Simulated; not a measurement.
The gradient vanishes at this geometry of ZnBr2.

```xyz
3

Zn     0.0000     0.0000     0.0000
Br     0.0000     0.0000     2.2144
Br     0.0000     0.0000    -2.2144
```
Charge 0, spin multiplicity 1.

**Question.** Is this stationary point a minimum or a saddle point for frozen-core MP2/def2-TZVP, restricted? Give the evidence from the Hessian.

**Answer.** Minimum. Harmonic wavenumbers (cm⁻¹): 81, 81, 221, 407. Frozen core orbitals: 23, fewer than the noble-gas cores hold.
